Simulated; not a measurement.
Series GeXY, Y = chloro, computed as singlets and as triplets. Gas-phase values, no solvent. One relaxed conformer stands for each flexible species; it need not be the lowest. Strings in code marks are SMILES.

Quantity: adiabatic spin-state energy, in kcal/mol.

A: `[SH][Ge][Cl]`: multiplicity 3 minus multiplicity 1
B: `[SiH3][Ge][Cl]`: multiplicity 3 minus multiplicity 1
C: `[Cl][Ge][Cl]`: multiplicity 3 minus multiplicity 1
D: `N#[C][Ge][Cl]`: multiplicity 3 minus multiplicity 1
E: `[OH][Ge][Cl]`: multiplicity 3 minus multiplicity 1
F: `C=[CH][Ge][Cl]`: multiplicity 3 minus multiplicity 1

Rank these by adiabatic spin-state energy (lowest first), as B3LYP/cc-pVTZ // B3LYP-D3(BJ)/def2-TZVP gives it.

B (27.5 kcal/mol), F (42.3 kcal/mol), D (51.4 kcal/mol), A (54.4 kcal/mol), C (63.4 kcal/mol), E (66.3 kcal/mol)
